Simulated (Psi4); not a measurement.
Intended: C2HO2 (SMILES O=[C-]C=O), charge -1, singlet, geometry from GFN2-xTB (a gas-phase anion, which may not be bound at this level), CCSD/STO-3G run with Psi4.

The Psi4 input:
```
memory 2 GB

molecule mol {
-1 1
C 
C  1 1.330334
O  1 1.221927 2 154.093094
O  2 1.274972 1 134.099126 3 123.715585
H  2 1.142231 4 118.018018 1 -155.042944
}

set basis sto-3g
set reference rhf
set maxiter 3

energy('ccsd')
print_variables()
```

The log (banner, timings and long lists left out):

```
     A         21      21
   -------------------------
    Total      21      21
   -------------------------

  ==> Iterations <==

                        Total Energy        Delta E     RMS |[F,P]|

   @RHF iter SAD:  -220.68256614502550   -2.20683e+02   0.00000e+00
   @RHF iter   1:  -222.56757696383542   -1.88501e+00   2.44536e-02 DIIS/ADIIS
   @RHF iter   2:  -222.67505029036533   -1.07473e-01   1.89812e-02 DIIS/ADIIS
   @RHF iter   3:  -222.76553881311284   -9.04885e-02   2.28430e-03 DIIS/ADIIS

PsiException: Could not converge SCF iterations in 3 iterations.

  Failed to converge.

Traceback (most recent call last):
  File "psi4", line 375, in <module>
  File "<string>", line 27, in <module>
  File "site-packages/psi4/driver/driver.py", line 533, in energy
  File "site-packages/psi4/driver/procrouting/proc.py", line 871, in select_ccsd
  File "site-packages/psi4/driver/procrouting/proc.py", line 3066, in run_ccenergy
  File "site-packages/psi4/driver/procrouting/proc.py", line 2047, in scf_helper
  File "site-packages/psi4/driver/procrouting/scf_proc/scf_iterator.py", line 93, in scf_compute_energy
  File "site-packages/psi4/driver/procrouting/scf_proc/scf_iterator.py", line 86, in scf_compute_energy
  File "site-packages/psi4/driver/procrouting/scf_proc/scf_iterator.py", line 609, in scf_iterate

psi4.driver.p4util.exceptions.SCFConvergenceError: Could not converge SCF iterations in 3 iterations.

Printing out the relevant lines from the Psithon --> Python processed input file:
    ""","mol")
    core.IO.set_default_namespace("mol")
    core.set_global_option("BASIS", "sto-3g")
    core.set_global_option("REFERENCE", "rhf")
    core.set_global_option("MAXITER", 3)
--> energy('ccsd')
    print_variables()

!-----------------------------------------------------!
!                                                     !
!  Could not converge SCF iterations in 3 iterations. !
!                                                     !
!-----------------------------------------------------!
```

Diagnose this run.

maxiter is too small. The run doesn't converge: `Could not converge SCF iterations in 3 iterations.`. Mend: leave the default.
```diff
 set reference rhf
-set maxiter 3
```
The mended run converges to -223.01285 Eh.
